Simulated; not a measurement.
A set of 12 reactions (silylene loss), with CCSD(T)/CBS values in kJ/mol:

```csv
reaction,ΔE
`[CH3][GaH][SiH3]` → `[CH3][GaH2]` + `[SiH2]`,255.5
`NN[SiH3]` → `NN` + `[SiH2]`,274.7
`[SiH3]OC[TeH]` → `OC[TeH]` + `[SiH2]`,321.1
`[SiH3]O[SiH](Cl)Cl` → `O[SiH](Cl)Cl` + `[SiH2]`,340.0
`F[Si]([SiH3])([SiH3])Cl` → `F[SiH]([SiH3])Cl` + `[SiH2]`,234.4
`N[SiH](N)[SiH3]` → `N[SiH2]N` + `[SiH2]`,227.7
`F[CH2][InH][SiH3]` → `F[CH2][InH2]` + `[SiH2]`,269.7
`N[Si](N)([SiH3])[SiH3]` → `N[SiH](N)[SiH3]` + `[SiH2]`,232.4
`C[NH][SnH2][SiH3]` → `C[NH][SnH3]` + `[SiH2]`,266.4
`NC[Se][SiH3]` → `NC[SeH]` + `[SiH2]`,306.5
`O=CO[SiH3]` → `O=CO` + `[SiH2]`,315.4
`C[O][Al]([NH2])[SiH3]` → `C[O][AlH][NH2]` + `[SiH2]`,245.3
```

Isolated molecules relaxed with PBE0-D4/def2-TZVP; ΔE leaves out vibrations. CCSD(T)/CBS adds triple-zeta CCSD(T) − MP2 to the extrapolated MP2 energy (def2 sets, frozen cores). This one scheme is used for every species. Functionals use def2-TZVPP. B3LYP here is the variant with VWN-RPA as its local correlation; programs differ in this. Elements past krypton have def2 core potentials. For Ga, In, Se, Sn, Te outer-core shells are correlated without core-valence functions, which leaves a few kJ/mol of doubt a bond. Scalar relativity is left out up to krypton. One conformer a species, not always the lowest.

Problem. Give the mean, mean absolute and largest difference (level minus CCSD(T)/CBS, kJ/mol) for: PBE-D4, r2SCAN-D4, PBE0-D4, B3LYP-D4, PBE, HF/def2-TZVPP, MP2/def2-TZVPP, SCS-MP2/def2-TZVPP, CCSD/def2-TZVPP, CCSD(T)/def2-TZVPP, HF/def2-QZVPP, SCS-MP2/def2-QZVPP, MP2/CBS(def2), CCSD/CBS(def2). (Best estimate.)

Solution. The calculation gave: 
```json
{"level": "PBE-D4", "mean": "6.1", "mean absolute": "11.6", "largest": "18.2"}
{"level": "r2SCAN-D4", "mean": "20.8", "mean absolute": "20.8", "largest": "25.4"}
{"level": "PBE0-D4", "mean": "13.1", "mean absolute": "13.1", "largest": "21.7"}
{"level": "B3LYP-D4", "mean": "-3.4", "mean absolute": "3.5", "largest": "-6.6"}
{"level": "PBE", "mean": "-2.3", "mean absolute": "9.7", "largest": "-21.8"}
{"level": "HF/def2-TZVPP", "mean": "-21.7", "mean absolute": "21.7", "largest": "-33.2"}
{"level": "MP2/def2-TZVPP", "mean": "10.9", "mean absolute": "10.9", "largest": "16.1"}
{"level": "SCS-MP2/def2-TZVPP", "mean": "-1.2", "mean absolute": "5.1", "largest": "6.7"}
{"level": "CCSD/def2-TZVPP", "mean": "-12.3", "mean absolute": "12.3", "largest": "-16.3"}
{"level": "CCSD(T)/def2-TZVPP", "mean": "-7.5", "mean absolute": "7.5", "largest": "-10.8"}
{"level": "HF/def2-QZVPP", "mean": "-21.0", "mean absolute": "21.4", "largest": "-33.1"}
{"level": "SCS-MP2/def2-QZVPP", "mean": "3.4", "mean absolute": "4.9", "largest": "11.8"}
{"level": "MP2/CBS(def2)", "mean": "18.5", "mean absolute": "18.5", "largest": "25.3"}
{"level": "CCSD/CBS(def2)", "mean": "-4.8", "mean absolute": "4.8", "largest": "-6.8"}
```

The largest T1 diagnostic in the set is 0.016, for `O=CO` (customary mark 0.02).

CCSD(T)/CBS is a level of theory with its own doubt, and the functionals carry their triple-zeta basis error, so these figures describe this set and don't rank the functionals.

Wall-clock times of runs on species here (3 to 15 atoms): PBE-D4/def2-TZVPP single point (24 runs), 0.3 to 7 s each on 2 to 4 threads, plus one NVIDIA H100 GPU for one of the runs; B3LYP-D4/def2-TZVPP single point (24 runs), 0.3 to 9 s each on 2 to 4 threads, plus one NVIDIA H100 GPU for one of the runs; r2SCAN-D4/def2-TZVPP single point (24 runs), 0.55 to 10 s each on 2 to 4 threads, plus one NVIDIA H100 GPU for one of the runs; PBE0-D4/def2-TZVP relaxation (24 runs), 1.3 s to 3.1 min each on 2 to 4 threads, plus one NVIDIA H100 GPU for one of the runs; CCSD(T)/def2-TZVPP single point (24 runs), 0.35 s to 5.3 min each on 2 to 4 threads, plus one NVIDIA H100 GPU for 4 of the runs; PBE0-D4/def2-TZVP vibrational analysis (17 runs), 0.9 s to 2.8 min each on 2 to 4 threads. They ran on various AMD EPYC, Arm Neoverse and Intel Xeon processors (where recorded). Some hosts and some GPUs were shared, and the program was a development build.
